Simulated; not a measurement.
The numbers below are computed, except where a source is named.
V3+, 20 electrons, occupied as [Ar] 3d2. Level of theory: scalar-relativistic Kohn-Sham, LB94 model potential, spin-unpolarised, spherical densities, finite nucleus; Fermi nuclear charge, rms radius 3.6002 fm (a radial shooting solver on a logarithmic mesh with Libxc functionals).

Normalised radial functions P(r) = r R(r), r in bohr:

r,1s,2p
0.003977,0.8146,0.0063
0.005056,1.0068,0.0099
0.006428,1.2360,0.0156
0.008171,1.5045,0.0244
0.01039,1.8116,0.0381
0.01321,2.1517,0.0591
0.01692,2.5236,0.0924
0.02151,2.8788,0.1410
0.02735,3.1927,0.2124
0.03477,3.4165,0.3147
0.0442,3.4945,0.4565
0.05618,3.3756,0.6449
0.07142,3.0331,0.8813
0.0908,2.4871,1.1559
0.1154,1.8173,1.4411
0.1467,1.1488,1.6898
0.1865,0.6057,1.8392
0.2371,0.2542,1.8280
0.3015,0.0801,1.6251
0.3832,0.0176,1.2576
0.4872,0.0024,0.8180
0.6193,0.0002,0.4300
0.7936,0.0000,0.1692
1.009,0.0000,0.0499
1.283,0.0000,0.0100
1.63,0.0000,0.0012
2.073,0.0000,0.0001
2.635,0.0000,0.0000
3.35,0.0000,0.0000
4.258,0.0000,0.0000

1s: eigenvalue -5466.7 eV, 0 radial nodes, <r> = 0.0663 bohr, 90 % of the charge inside 0.118 bohr. 2p: eigenvalue -561.42 eV, 0 radial nodes, <r> = 0.273 bohr, 90 % of the charge inside 0.447 bohr.

Time and hardware: the run behind this took 0.31 s of wall time on one thread (processor not recorded).
